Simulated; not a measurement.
Cost and result up the ladder for fac-MnBr3(THF)3 (C₁₂H₂₄Br₃MnO₃) (43 atoms). The state is a quintet with charge 0. Geometry: r2SCAN-D4/def2-SVP.

```csv
atom,x (Å),y (Å),z (Å)
Mn1,-1.5524,0.1678,-0.6074
Br2,-2.1479,2.1667,-1.7528
O3,-0.7722,-1.5167,0.3322
C4,0.4161,-2.1586,-0.2071
C5,0.4350,-3.5228,0.4550
C6,-1.0552,-3.8595,0.4850
C7,-1.6859,-2.5332,0.8696
H8,1.2763,-1.5147,0.0246
H9,0.2975,-2.2368,-1.3008
H10,1.0400,-4.2468,-0.1115
H11,0.8440,-3.4549,1.4779
H12,-1.3972,-4.1523,-0.5212
H13,-1.3145,-4.6615,1.1917
H14,-2.6776,-2.3627,0.4312
H15,-1.7361,-2.3717,1.9586
Br16,-2.3638,-1.4089,-2.3569
O17,-0.2878,1.2550,1.0409
C18,0.1003,0.5196,2.2198
C19,0.3896,1.5786,3.2710
C20,-0.6674,2.6274,2.9282
C21,-0.6450,2.6141,1.4083
H22,0.9671,-0.1112,1.9639
H23,-0.7412,-0.1277,2.5235
H24,0.3064,1.1841,4.2952
H25,1.4054,1.9914,3.1421
H26,-1.6575,2.2983,3.2843
H27,-0.4573,3.6240,3.3444
H28,-1.6139,2.8527,0.9489
H29,0.1270,3.2907,0.9963
Br30,-3.3419,0.3940,1.0823
O31,0.4505,0.3676,-1.6357
C32,1.4452,1.3256,-1.2043
C33,2.4191,1.4273,-2.3649
C34,1.4713,1.3033,-3.5556
C35,0.5081,0.2247,-3.0871
H36,1.8854,0.9639,-0.2635
H37,0.9439,2.2907,-1.0131
H38,2.9920,2.3671,-2.3474
H39,3.1350,0.5868,-2.3471
H40,0.9270,2.2505,-3.7085
H41,1.9716,1.0354,-4.4983
H42,-0.5109,0.3272,-3.4836
H43,0.8716,-0.7945,-3.3083
```

The program on 2 threads of AMD EPYC 7R13 on a shared host and a share (18 GiB) of an NVIDIA H100 80GB HBM3. Times are rough, and most runs start from the orbitals of an earlier one. No level here is sound enough to serve as a yardstick. Binding counts from free atoms at the same level (Mn sextet, Br doublet, O triplet, C triplet, H doublet; other spins of the atoms weren't run), without zero-point energy or a counterpoise term.

The 6-31G sets use Cartesian d functions. B3LYP takes the VWN-RPA correlation. Single mean-field runs in def2-SVP, def2-TZVP are fitted with def2-universal-jkfit.

Run but left out: HF/6-31G, HF/def2-TZVP, MP2/def2-SVP (⟨S²⟩ 6.84 to 6.85, where a pure state has 6.00).

```csv
level,functions,wall time,binding energy per atom (eV),remarks
PBE-D4/def2-SVP,457,5.5 s,4.25,–
PBE0-D4/def2-SVP,457,6.5 s,4.16,spin-contaminated (⟨S²⟩ 6.28)
LDA (SPW92)/def2-TZVP,798,7 s,4.71,–
B3LYP-D4/6-31G,299,8 s,3.99,spin-contaminated (⟨S²⟩ 6.20)
revPBE-D4/def2-TZVP,798,8.5 s,4.08,–
PBE0-D4/def2-TZVP (with forces),798,12 s,4.10,spin-contaminated (⟨S²⟩ 6.26)
r2SCAN-D4/def2-TZVP,798,13 s,4.10,spin-contaminated (⟨S²⟩ 6.18)
PBE-D4/def2-TZVP (with forces),798,16 s,4.18,–
```
